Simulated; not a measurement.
Results of a calculation; reference values are marked as such.
All-electron atom: Es LIII in [Kr] 4d10 4f1. Level of theory: Dirac Kohn-Sham, relativistic LDA (MacDonald-Vosko exchange, VWN5 correlation), spin-unpolarised, spherical densities, finite nucleus; open shells fill j = l - 1/2 first; Fermi nuclear charge, rms radius 5.85 fm (estimated from 0.836 A^(1/3) + 0.57 fm) (a radial shooting solver on a logarithmic mesh with Libxc functionals).

Unscreened Slater integrals over Kohn-Sham orbitals (cm^-1). Large and small components are both included. Empty in this configuration: 4f7/2.

| integral | value |
|---|---|
| F0(4f5/2,4f5/2) | 754250 |
| F2(4f5/2,4f5/2) | 405970 |
| F4(4f5/2,4f5/2) | 266710 |
| F0(4f5/2,4d5/2) | 704210 |
| F2(4f5/2,4d5/2) | 346050 |
| F4(4f5/2,4d5/2) | 223080 |
| G1(4f5/2,4d5/2) | 332740 |
| G3(4f5/2,4d5/2) | 234800 |
| G5(4f5/2,4d5/2) | 174110 |
| F0(4f5/2,4d3/2) | 715630 |
| F2(4f5/2,4d3/2) | 354340 |
| G1(4f5/2,4d3/2) | 354390 |
| G3(4f5/2,4d3/2) | 247560 |
| F0(4f5/2,4p3/2) | 697380 |
| F2(4f5/2,4p3/2) | 343910 |
| G2(4f5/2,4p3/2) | 253020 |
| G4(4f5/2,4p3/2) | 189640 |
| F0(4f5/2,4f7/2) | 749130 |
| F2(4f5/2,4f7/2) | 404050 |
| F4(4f5/2,4f7/2) | 265650 |
| G2(4f5/2,4f7/2) | 398310 |
| G4(4f5/2,4f7/2) | 262040 |
| G6(4f5/2,4f7/2) | 192440 |
| F0(4d5/2,4d5/2) | 676160 |
| F2(4d5/2,4d5/2) | 342600 |
| F4(4d5/2,4d5/2) | 233230 |
| F0(4d5/2,4d3/2) | 685710 |
| F2(4d5/2,4d3/2) | 346140 |
| G2(4d5/2,4d3/2) | 342480 |
| G4(4d5/2,4d3/2) | 233290 |
| F0(4d5/2,4p3/2) | 669910 |
| F2(4d5/2,4p3/2) | 339980 |
| G1(4d5/2,4p3/2) | 417160 |
| G3(4d5/2,4p3/2) | 268440 |
| F0(4d5/2,4f7/2) | 700140 |
| F2(4d5/2,4f7/2) | 346520 |
| F4(4d5/2,4f7/2) | 224220 |
| G1(4d5/2,4f7/2) | 337910 |
| G3(4d5/2,4f7/2) | 238370 |
| G5(4d5/2,4f7/2) | 176740 |
| F0(4d3/2,4d3/2) | 695890 |
| F2(4d3/2,4d3/2) | 350780 |
| F0(4d3/2,4p3/2) | 679020 |
| F2(4d3/2,4p3/2) | 342370 |
| G1(4d3/2,4p3/2) | 411360 |
| G3(4d3/2,4p3/2) | 265960 |
| F0(4d3/2,4f7/2) | 711320 |
| F2(4d3/2,4f7/2) | 354550 |
| G3(4d3/2,4f7/2) | 247420 |
| G5(4d3/2,4f7/2) | 182630 |
| F0(4p3/2,4p3/2) | 666100 |
| F2(4p3/2,4p3/2) | 343500 |
| F0(4p3/2,4f7/2) | 693530 |
| F2(4p3/2,4f7/2) | 344650 |
| G2(4p3/2,4f7/2) | 256790 |
| G4(4p3/2,4f7/2) | 192270 |
| F0(4f7/2,4f7/2) | 744150 |
| F2(4f7/2,4f7/2) | 402330 |
| F4(4f7/2,4f7/2) | 264760 |
| F6(4f7/2,4f7/2) | 194460 |

The run behind this took 0.12 s of wall time on one thread (processor not recorded).
